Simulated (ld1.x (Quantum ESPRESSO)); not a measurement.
**PBEsol TM dataset for praseodymium, scalar-relativistic all-electron reference.**

```json
{
 "Element": "Pr",
 "Generator": "ld1.x (Quantum ESPRESSO) 7.5",
 "Type": "norm-conserving Troullier–Martins (Kleinman–Bylander form)",
 "Functional": "PBEsol",
 "Relativity": "scalar-relativistic",
 "Frozen core": "[Kr] 4d10 5s2",
 "Valence charge": "11",
 "Reference configuration": "4f3 5p6 5d0 6s2 6p0",
 "Partial waves": "6s (bound): rc 4.20 bohr; 5p (bound): rc 1.70 bohr; 5d (bound, empty): rc 2.80 bohr; 4f (bound): rc 1.15 bohr",
 "Local potential": "the f channel",
 "Core correction": "Bessel-smoothed model core, default radius (core density twice the valence density)"
}
```

All-electron outer shells of the reference configuration (PBEsol, scalar-relativistic, ld1.x):

```
shell  level (eV)  outermost node (bohr)  outermost maximum (bohr)
   4d     -110.40                   0.30                      0.64
   5s      -39.05                   0.74                      1.35
   5p      -21.48                   0.79                      1.53
   6s       -3.48                   1.81                      3.85
   5d       -2.04                   0.91                      2.28
   4f       -1.28                      –                      0.69
   6p       -1.23                   2.18                      5.07
```

**Question.** Estimate the cutoffs (Ry, on a coarse ladder) from which the occupation-weighted sum of valence levels, in a spherical-Bessel basis at the reference potential, stays within 10 and 1 mRy of its value at 400 Ry.

**Answer.** 230 Ry and 260 Ry.

**Question.** What does a ghost test show?

**Answer.** Ghost states, extra bound levels that the all-electron valence spectrum of the same l lacks: s at -814.2 eV, p at -396.0 eV, s at -229.4 eV, d at -149.5 eV, s at -1.03 eV. A true bound ghost makes a file unfit for plane-wave use. The logarithmic derivative shows an extra or strongly shifted pseudo pole above the reference energy (s near -0.09 Ry).

**Question.** Which valence shell sets the plane-wave cutoff?

**Answer.** 4f: its level needs 230 Ry to come within 1 mRy, against 55 Ry for 5p.

Its largest configuration-test error is -84 meV (4f2 5p6 5d0 6s0 6p0). 4 of 7 tests not solved or not reliable. Not counted: 4f3 5p6 5d1 6s1 6p0 (solver errors, printed error -832 eV); 4f2 5p6 5d1 6s2 6p0 (solver errors, printed error -792 eV); 4f3 5p6 5d0.5 6s1.5 6p0 (solver errors, printed error -759 eV); 1 more.

Cost: the run behind this took 3.3 s of wall time on one thread (processor not recorded).
